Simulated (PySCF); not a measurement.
A GIAO shielding run with PySCF 2.14 (density fitting, non-relativistic, gas phase) on SMILES COc1ccc(C=O)cc1, C8H8O2:

```
{"job": {"kind": "nmr", "xc": "PBE0", "basis": "pcSseg-1"}, "charge": 0, "multiplicity": 1}
C     -3.180511     0.192456    -0.136601
O     -2.180317    -0.769887    -0.381512
C     -0.885192    -0.430014    -0.192956
C     -0.442789     0.824619     0.227479
C      0.906860     1.056893     0.384931
C      1.845016     0.056226     0.131349
C      3.268782     0.331241     0.307182
O      3.739943     1.383942     0.662723
C      1.395734    -1.199040    -0.289091
C      0.052372    -1.439012    -0.448787
H     -4.124913    -0.304080    -0.352615
H     -3.174551     0.519763     0.907745
H     -3.070705     1.061647    -0.792523
H     -1.143773     1.618348     0.431225
H      1.262466     2.023207     0.710031
H      3.922701    -0.535509     0.080595
H      2.111925    -1.982894    -0.489158
H     -0.311807    -2.401587    -0.771674
```

Hardware: 1 thread of an Arm Neoverse V2, shared host. The job also computes population analyses, field gradients, ring-centre shieldings.

(1) How large is the calculation?

(2) How long does it take?

## Answers

(1) 72 electrons, 210 basis functions and 1082 auxiliary functions.

(2) 30 s of wall time, with 15 SCF cycles and 5 response iterations. Times on a shared host scatter by some tens of per cent.
